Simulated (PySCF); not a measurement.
PySCF job for C3H9NSi, SMILES C[SiH2]/C=N/C, PBE/def2-TZVP. Geometry: r2SCAN-D4/def2-SVP. The structure was generated by enumeration; whether it is a known compound was not checked. Other conformers were not sampled.

```python
import numpy as np
from pyscf import gto, scf, dft, lo
from pyscf.data import radii
from pyscf.prop.polarizability import rks as pol

mol = gto.M(
    atom='''
    C     0.27494259    2.69843013   -0.00000000
    N     0.36527463    1.26013119    0.00000000
    C    -0.71188548    0.57429778    0.00000000
    Si   -0.59743804   -1.31579863   -0.00000000
    C     1.20119745   -1.82823096    0.00000000
    H     0.80736123    3.09492119    0.88115933
    H     0.80736123    3.09492118   -0.88115934
    H    -0.76561212    3.08588166   -0.00000000
    H    -1.70814178    1.08604811    0.00000000
    H    -1.32666452   -1.83435093   -1.20243754
    H    -1.32666452   -1.83435091    1.20243755
    H     1.70844811   -1.41837254    0.88692767
    H     1.31714710   -2.92304444    0.00000000
    H     1.70844812   -1.41837254   -0.88692767
    ''',
    basis='def2-TZVP',
    charge=0,
    spin=0,
    symmetry=True,
    max_memory=1600,
    verbose=4,
)
mf = dft.RKS(mol, xc='pbe').density_fit(auxbasis='def2-universal-jkfit')
mf.grids.level = 3
mf.conv_tol = 1e-10
mf.max_cycle = 100
mf.kernel()
mf.analyze()

# [left out here: the lines that compute and print the populations, bond orders and multipoles]
```

Log of the run:

```
PySCF version 2.14.0

[INPUT] verbose = 4
[INPUT] num. atoms = 14
[INPUT] num. electrons = 48
[INPUT] charge = 0
[INPUT] spin (= nelec alpha-beta = 2S) = 0
[INPUT] symmetry True subgroup None
[INPUT] Mole.unit = angstrom
[INPUT] Symbol           X                Y                Z      unit          X                Y                Z       unit  Magmom
[INPUT]  1 C      0.274942590000   2.698430130000   0.000000000000 AA    0.519566195079   5.099293911974   0.000000000000 Bohr   0.0
[INPUT]  2 N      0.365274630000   1.260131190000   0.000000000000 AA    0.690269010952   2.381302830122   0.000000000000 Bohr   0.0
[INPUT]  3 C     -0.711885480000   0.574297780000   0.000000000000 AA   -1.345268589255   1.085265518146   0.000000000000 Bohr   0.0
[INPUT]  4 Si    -0.597438040000  -1.315798630000   0.000000000000 AA   -1.128994271997  -2.486499045778   0.000000000000 Bohr   0.0
[INPUT]  5 C      1.201197450000  -1.828230960000   0.000000000000 AA    2.269934202026  -3.454855806851   0.000000000000 Bohr   0.0
[INPUT]  6 H      0.807361230000   3.094921190000   0.881159330000 AA    1.525691608292   5.848553426213   1.665149805805 Bohr   0.0
[INPUT]  7 H      0.807361230000   3.094921180000  -0.881159340000 AA    1.525691608292   5.848553407316  -1.665149824703 Bohr   0.0
[INPUT]  8 H     -0.765612120000   3.085881660000   0.000000000000 AA   -1.446797224448   5.831471190218   0.000000000000 Bohr   0.0
[INPUT]  9 H     -1.708141780000   1.086048110000   0.000000000000 AA   -3.227920146127   2.052333486002   0.000000000000 Bohr   0.0
[INPUT] 10 H     -1.326664520000  -1.834350930000  -1.202437540000 AA   -2.507032601978  -3.466420874041  -2.272277632496 Bohr   0.0
[INPUT] 11 H     -1.326664520000  -1.834350910000   1.202437550000 AA   -2.507032601978  -3.466420836247   2.272277651393 Bohr   0.0
[INPUT] 12 H      1.708448110000  -1.418372540000   0.886927670000 AA    3.228499025931  -2.680335643204   1.676050388599 Bohr   0.0
[...]
MO #195 (A' #127), energy= 4.27065736937778 occ= 0
MO #196 (A' #128), energy= 4.28931179723829 occ= 0
MO #197 (A' #129), energy= 4.55225243830478 occ= 0
MO #198 (A" #69), energy= 4.65313260435326 occ= 0
MO #199 (A" #70), energy= 4.81294402995407 occ= 0
MO #200 (A' #130), energy= 4.89656209330361 occ= 0
MO #201 (A" #71), energy= 5.00809061141893 occ= 0
MO #202 (A' #131), energy= 5.08434785302756 occ= 0
MO #203 (A" #72), energy= 5.16031044696601 occ= 0
MO #204 (A' #132), energy= 5.19267717893748 occ= 0
MO #205 (A' #133), energy= 5.29139560334766 occ= 0
MO #206 (A' #134), energy= 5.55228284044648 occ= 0
MO #207 (A' #135), energy= 5.59046869209395 occ= 0
MO #208 (A" #73), energy= 6.04239167835346 occ= 0
MO #209 (A' #136), energy= 6.29305804247134 occ= 0
MO #210 (A' #137), energy= 6.41957668748022 occ= 0
MO #211 (A' #138), energy= 11.3295453336007 occ= 0
MO #212 (A' #139), energy= 21.9379604048747 occ= 0
MO #213 (A' #140), energy= 22.0500238615799 occ= 0
MO #214 (A' #141), energy= 22.1972731978476 occ= 0
MO #215 (A' #142), energy= 31.9784641756486 occ= 0
 ** Mulliken pop on meta-lowdin orthogonal AOs  **
 ** Mulliken pop  **
pop of  0 C 1s            1.99985
pop of  0 C 2s            1.03628
pop of  0 C 3s            0.00352
pop of  0 C 4s            0.00188
pop of  0 C 5s            0.00016
pop of  0 C 2px           1.13445
pop of  0 C 2py           0.91075
pop of  0 C 2pz           1.13886
pop of  0 C 3px           0.00317
pop of  0 C 3py           0.00608
pop of  0 C 3pz           0.00214
pop of  0 C 4px           0.00024
pop of  0 C 4py           0.00066
pop of  0 C 4pz           0.00009
pop of  0 C 3dxy          0.00205
pop of  0 C 3dyz          0.00133
pop of  0 C 3dz^2         0.00102
pop of  0 C 3dxz          0.00088
pop of  0 C 3dx2-y2       0.00161
pop of  0 C 4dxy          0.00029
pop of  0 C 4dyz          0.00003
pop of  0 C 4dz^2         0.00016
pop of  0 C 4dxz          0.00008
pop of  0 C 4dx2-y2       0.00005
pop of  0 C 4f-3          0.00074
pop of  0 C 4f-2          0.00009
pop of  0 C 4f-1          0.00041
pop of  0 C 4f+0          0.00001
pop of  0 C 4f+1          0.00090
pop of  0 C 4f+2          0.00001
pop of  0 C 4f+3          0.00013
pop of  1 N 1s            1.99989
pop of  1 N 2s            1.40008
pop of  1 N 3s            0.01036
pop of  1 N 4s            0.00031
pop of  1 N 5s            0.00005
pop of  1 N 2px           1.52044
pop of  1 N 2py           1.16530
pop of  1 N 2pz           1.07939
pop of  1 N 3px           0.00932
pop of  1 N 3py           0.00429
pop of  1 N 3pz           0.00216
pop of  1 N 4px           0.00063
pop of  1 N 4py           0.00034
pop of  1 N 4pz           0.00026
pop of  1 N 3dxy          0.00225
pop of  1 N 3dyz          0.00023
pop of  1 N 3dz^2         0.00276
pop of  1 N 3dxz          0.00205
pop of  1 N 3dx2-y2       0.00232
pop of  1 N 4dxy          0.00008
pop of  1 N 4dyz          0.00006
pop of  1 N 4dz^2         0.00023
pop of  1 N 4dxz          0.00001
pop of  1 N 4dx2-y2       0.00015
pop of  1 N 4f-3          0.00074
pop of  1 N 4f-2          0.00004
pop of  1 N 4f-1          0.00016
pop of  1 N 4f+0          0.00008
pop of  1 N 4f+1          0.00020
pop of  1 N 4f+2          0.00001
pop of  1 N 4f+3          0.00016
pop of  2 C 1s            1.99986
pop of  2 C 2s            1.08016
pop of  2 C 3s            0.00400
pop of  2 C 4s            0.00304
pop of  2 C 5s            0.00035
pop of  2 C 2px           1.01327
pop of  2 C 2py           1.15020
pop of  2 C 2pz           0.92111
pop of  2 C 3px           0.00687
pop of  2 C 3py           0.00242
pop of  2 C 3pz           0.00236
pop of  2 C 4px           0.00101
pop of  2 C 4py           0.00083
pop of  2 C 4pz           0.00034
pop of  2 C 3dxy          0.00136
pop of  2 C 3dyz          0.00027
pop of  2 C 3dz^2         0.00203
pop of  2 C 3dxz          0.00128
pop of  2 C 3dx2-y2       0.00311
pop of  2 C 4dxy          0.00040
pop of  2 C 4dyz          0.00009
pop of  2 C 4dz^2         0.00020
pop of  2 C 4dxz          0.00009
pop of  2 C 4dx2-y2       0.00045
pop of  2 C 4f-3          0.00119
pop of  2 C 4f-2          0.00004
pop of  2 C 4f-1          0.00052
pop of  2 C 4f+0          0.00031
pop of  2 C 4f+1          0.00049
pop of  2 C 4f+2          0.00002
pop of  2 C 4f+3          0.00013
pop of  3 Si 1s           1.99998
pop of  3 Si 2s           1.99956
pop of  3 Si 3s           1.05710
pop of  3 Si 4s           0.00364
pop of  3 Si 5s           0.00029
pop of  3 Si 2px          1.99978
pop of  3 Si 2py          1.99978
pop of  3 Si 2pz          1.99978
pop of  3 Si 3px          0.74022
pop of  3 Si 3py          0.70286
pop of  3 Si 3pz          0.85044
pop of  3 Si 4px          0.00691
pop of  3 Si 4py          0.00786
pop of  3 Si 4pz          0.00696
pop of  3 Si 5px          0.00091
pop of  3 Si 5py          0.00104
pop of  3 Si 5pz          0.00041
pop of  3 Si 6px          0.00013
pop of  3 Si 6py          0.00011
pop of  3 Si 6pz          0.00007
pop of  3 Si 3dxy         0.00266
pop of  3 Si 3dyz         0.00445
pop of  3 Si 3dz^2        0.00465
pop of  3 Si 3dxz         0.00649
pop of  3 Si 3dx2-y2      0.00581
pop of  3 Si 4dxy         0.00207
pop of  3 Si 4dyz         0.00090
pop of  3 Si 4dz^2        0.00123
pop of  3 Si 4dxz         0.00211
pop of  3 Si 4dx2-y2      0.00159
pop of  3 Si 4f-3         0.00065
pop of  3 Si 4f-2         0.00033
pop of  3 Si 4f-1         0.00034
pop of  3 Si 4f+0         0.00008
pop of  3 Si 4f+1         0.00071
pop of  3 Si 4f+2         0.00002
pop of  3 Si 4f+3         0.00032
pop of  4 C 1s            1.99985
pop of  4 C 2s            1.07935
pop of  4 C 3s            0.00162
pop of  4 C 4s            0.00254
pop of  4 C 5s            0.00018
pop of  4 C 2px           1.20572
pop of  4 C 2py           1.13940
pop of  4 C 2pz           1.14645
pop of  4 C 3px           0.00146
pop of  4 C 3py           0.00314
pop of  4 C 3pz           0.00130
pop of  4 C 4px           0.00018
pop of  4 C 4py           0.00079
pop of  4 C 4pz           0.00025
pop of  4 C 3dxy          0.00026
pop of  4 C 3dyz          0.00080
pop of  4 C 3dz^2         0.00104
pop of  4 C 3dxz          0.00014
pop of  4 C 3dx2-y2       0.00110
pop of  4 C 4dxy          0.00031
pop of  4 C 4dyz          0.00006
pop of  4 C 4dz^2         0.00008
pop of  4 C 4dxz          0.00050
pop of  4 C 4dx2-y2       0.00031
pop of  4 C 4f-3          0.00061
pop of  4 C 4f-2          0.00005
pop of  4 C 4f-1          0.00061
pop of  4 C 4f+0          0.00001
pop of  4 C 4f+1          0.00076
pop of  4 C 4f+2          0.00002
pop of  4 C 4f+3          0.00020
pop of  5 H 1s            0.85946
pop of  5 H 2s            0.00467
pop of  5 H 3s            0.00258
pop of  5 H 2px           0.00022
pop of  5 H 2py           0.00016
pop of  5 H 2pz           0.00044
pop of  6 H 1s            0.85946
pop of  6 H 2s            0.00467
pop of  6 H 3s            0.00258
pop of  6 H 2px           0.00022
pop of  6 H 2py           0.00016
pop of  6 H 2pz           0.00044
pop of  7 H 1s            0.90454
pop of  7 H 2s            0.00486
pop of  7 H 3s            0.00248
pop of  7 H 2px           0.00063
pop of  7 H 2py           0.00023
pop of  7 H 2pz           0.00004
pop of  8 H 1s            0.91691
pop of  8 H 2s            0.00601
pop of  8 H 3s            0.00277
pop of  8 H 2px           0.00060
pop of  8 H 2py           0.00035
pop of  8 H 2pz           0.00009
pop of  9 H 1s            1.08557
pop of  9 H 2s            0.00292
pop of  9 H 3s            0.00063
pop of  9 H 2px           0.00073
pop of  9 H 2py           0.00041
pop of  9 H 2pz           0.00205
pop of  10 H 1s           1.08557
pop of  10 H 2s           0.00292
pop of  10 H 3s           0.00063
pop of  10 H 2px          0.00073
pop of  10 H 2py          0.00041
pop of  10 H 2pz          0.00205
pop of  11 H 1s           0.85334
pop of  11 H 2s           0.00438
pop of  11 H 3s           0.00248
pop of  11 H 2px          0.00023
pop of  11 H 2py          0.00013
pop of  11 H 2pz          0.00031
pop of  12 H 1s           0.86118
pop of  12 H 2s           0.00350
pop of  12 H 3s           0.00230
pop of  12 H 2px          0.00015
pop of  12 H 2py          0.00053
pop of  12 H 2pz          0.00003
pop of  13 H 1s           0.85334
pop of  13 H 2s           0.00438
pop of  13 H 3s           0.00248
pop of  13 H 2px          0.00023
pop of  13 H 2py          0.00013
pop of  13 H 2pz          0.00031
 [note: PySCF takes these on meta-Lowdin orbitals]
 ** Mulliken atomic charges  **
charge of    0C =     -0.24792
charge of    1N =     -0.20435
charge of    2C =     -0.19780
charge of    3Si =      0.58775
charge of    4C =     -0.58909
charge of    5H =      0.13248
charge of    6H =      0.13248
charge of    7H =      0.08721
charge of    8H =      0.07328
charge of    9H =     -0.09230
charge of   10H =     -0.09230
charge of   11H =      0.13913
charge of   12H =      0.13231
charge of   13H =      0.13913
Dipole moment(X, Y, Z, Debye): -0.19183,  0.73567, -0.00000
Mulliken charges [-0.248  -0.1362 -0.1485  0.2483 -0.4529  0.1317  0.1317  0.0831  0.0571
 -0.035  -0.035   0.1348  0.1342  0.1348] spin [0. 0. 0. 0. 0. 0. 0. 0. 0. 0. 0. 0. 0. 0.]
lowdin charges [-0.3479  0.0805 -0.3504  0.2698 -0.4623  0.124   0.124   0.1012  0.1072
 -0.0246 -0.0246  0.1365  0.1302  0.1365] spin [0. 0. 0. 0. 0. 0. 0. 0. 0. 0. 0. 0. 0. 0.]
meta_lowdin charges [-0.2479 -0.2043 -0.1978  0.5878 -0.5891  0.1325  0.1325  0.0872  0.0733
 -0.0923 -0.0923  0.1391  0.1323  0.1391] spin [0. 0. 0. 0. 0. 0. 0. 0. 0. 0. 0. 0. 0. 0.]
IAO charges [-0.3194 -0.2374 -0.2515  0.7401 -0.7224  0.1621  0.1621  0.1126  0.0967
 -0.1198 -0.1198  0.1682  0.1604  0.1682] spin [0. 0. 0. 0. 0. 0. 0. 0. 0. 0. 0. 0. 0. 0.]
bond order C1-N2: Mayer 0.974, Wiberg (Lowdin) 1.417
bond order C1-C3: Mayer 0.044, Wiberg (Lowdin) 0.307
bond order N2-C3: Mayer 1.941, Wiberg (Lowdin) 2.287
bond order N2-Si4: Mayer 0.024, Wiberg (Lowdin) 0.228
bond order C3-Si4: Mayer 0.976, Wiberg (Lowdin) 1.116
bond order Si4-C5: Mayer 1.037, Wiberg (Lowdin) 1.255
bond order C1-H6: Mayer 0.952, Wiberg (Lowdin) 0.908
bond order C1-H7: Mayer 0.952, Wiberg (Lowdin) 0.908
bond order C1-H8: Mayer 0.947, Wiberg (Lowdin) 0.910
bond order N2-H9: Mayer 0.033, Wiberg (Lowdin) 0.100
bond order C3-H9: Mayer 0.907, Wiberg (Lowdin) 0.857
bond order Si4-H10: Mayer 0.932, Wiberg (Lowdin) 0.908
bond order Si4-H11: Mayer 0.932, Wiberg (Lowdin) 0.908
bond order C5-H12: Mayer 0.943, Wiberg (Lowdin) 0.895
bond order C5-H13: Mayer 0.943, Wiberg (Lowdin) 0.901
bond order C5-H14: Mayer 0.943, Wiberg (Lowdin) 0.895
dipole / D [-0.1918  0.7357 -0.    ] traceless quadrupole (Buckingham) / D A [[-2.5267 -2.258  -0.    ]
 [-2.258   4.2548 -0.    ]
 [-0.     -0.     -1.7281]]
ESP charges [-0.3281 -0.2933  0.2267  0.35   -0.6026  0.149   0.149   0.1037 -0.018
 -0.1112 -0.1112  0.1494  0.1873  0.1494]
Isotropic polarizability 77.0722376802
Polarizability anisotropy 32.8504067976
 [note: both in bohr^3; PySCF takes this anisotropy from the diagonal elements only (xx 76.75, yy 96.20, zz 58.27) and leaves out xy = 5.06, so the full, rotation-invariant anisotropy is somewhat larger]
```

The calculation finished and met its thresholds.

Cost: about 2.6 core-minutes (a rough figure).
